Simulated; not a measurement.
Reactions of `[SiH3][SiH2][SiH2][SiH2][GeH2][SiH3]`.

Computed with an electronic-structure code on PBE0-D4/def2-TZVP structures; ΔE is electronic, products minus reactants. CBS: MP2 limit from def2 TZ/QZ plus the TZ coupled-cluster correction, frozen cores. This one scheme is used for every species. DFT in def2-TZVPP. For Ge outer-core shells are correlated without core-valence functions, which leaves a few kJ/mol of doubt a bond. Scalar relativity is left out up to krypton. Each species was taken in one conformer, which may not be the lowest.

| reaction | PBE0-D4 (kcal/mol) |
| --- | --- |
| `[SiH3][SiH2][SiH2][SiH2][GeH2][SiH3]` + `F[SiH2][O][GeH3]` → `[SiH3][GeH2][SiH2][SiH2][GeH3]` + `F[SiH2]O[SiH2][SiH3]` | -14.3 |
| `[SiH3][SiH2][SiH2][SiH2][GeH2][SiH3]` + `FCO[SiH3]` → `[SiH3][SiH2][SiH2][SiH2][GeH3]` + `FCO[SiH2][SiH3]` | 6.3 |
| `[SiH3][SiH2][SiH2][SiH2][GeH2][SiH3]` + `OBCl` → `[SiH3]OBCl` + `[SiH3][SiH2][SiH2][SiH2][GeH3]` | -10.2 |
| `[SiH3][SiH2][SiH2][SiH2][GeH2][SiH3]` + `OC(S)S` → `OC(S)S[SiH3]` + `[SiH3][SiH2][SiH2][SiH2][GeH3]` | -6.8 |
| `[SiH3][SiH2][SiH2][SiH2][GeH2][SiH3]` + `[SiH3][GeH2][GeH2][SiH2][GeH3]` → `[SiH3][GeH2][SiH2][GeH2][SiH3]` + `[SiH3][SiH2][SiH2][GeH2][SiH2][GeH3]` | 0.2 |
| `[SiH3][SiH2][SiH2][SiH2][GeH2][SiH3]` + `FC(F)[SiH2][SiH3]` → `F[CH](F)[GeH2][SiH3]` + `[SiH3][SiH2][SiH2][SiH2][SiH2][SiH3]` | 4.3 |
| `[SiH3][SiH2][SiH2][SiH2][GeH2][SiH3]` + `S[CH2][GeH3]` → `[SiH3][GeH2][CH2]S` + `[SiH3][SiH2][SiH2][SiH2][GeH3]` | 1.4 |
| `[SiH3][SiH2][SiH2][SiH2][GeH2][SiH3]` + `Cl[B](Cl)[GeH3]` → `[SiH3][GeH2][B](Cl)Cl` + `[SiH3][SiH2][SiH2][SiH2][GeH3]` | 0.3 |
| `[SiH3][SiH2][SiH2][SiH2][GeH2][SiH3]` + `F[CH2][GeH3]` → `FC[SiH2][SiH3]` + `[SiH3][GeH2][SiH2][SiH2][GeH3]` | -3.0 |
| `[SiH3][SiH2][SiH2][SiH2][GeH2][SiH3]` + `[SiH3][SiH2][GeH3]` → `[SiH3][GeH2][SiH2][SiH2][GeH3]` + `[SiH3][SiH2][SiH2][SiH3]` | 0.4 |

**Question.** Give the CCSD(T)/CBS values in the same order. (Estimate.)

**Answer.** The calculation gave: -15.7, 7.6, -13.9, -7.9, -0.1, 5.2, 1.6, 0.2, -3.5, 0.3 kcal/mol.

Largest T1 diagnostic: 0.014, for `[SiH3][SiH2][SiH2][SiH2][SiH2][SiH3]`.

Wall times of runs on species here (5 to 20 atoms): PBE0-D4/def2-TZVPP single point (25 runs), 0.95 to 6.5 s each on 2 to 6 threads, plus one NVIDIA H100 GPU for 8 of the runs; PBE0-D4/def2-TZVP relaxation (25 runs), 8.5 to 91 s each on 2 to 6 threads, plus one NVIDIA H100 GPU for 9 of the runs; CCSD(T)/def2-TZVPP single point (25 runs), 3.5 s to 10 min each on 2 to 6 threads, plus one NVIDIA H100 GPU for 10 of the runs; PBE0-D4/def2-TZVP vibrational analysis (11 runs), 42 s to 4.1 min each on 2 to 4 threads. They ran on various AMD EPYC, Arm Neoverse and Intel Xeon processors (where recorded). Some hosts and some GPUs were shared, so the times are rough. The program was a development build.
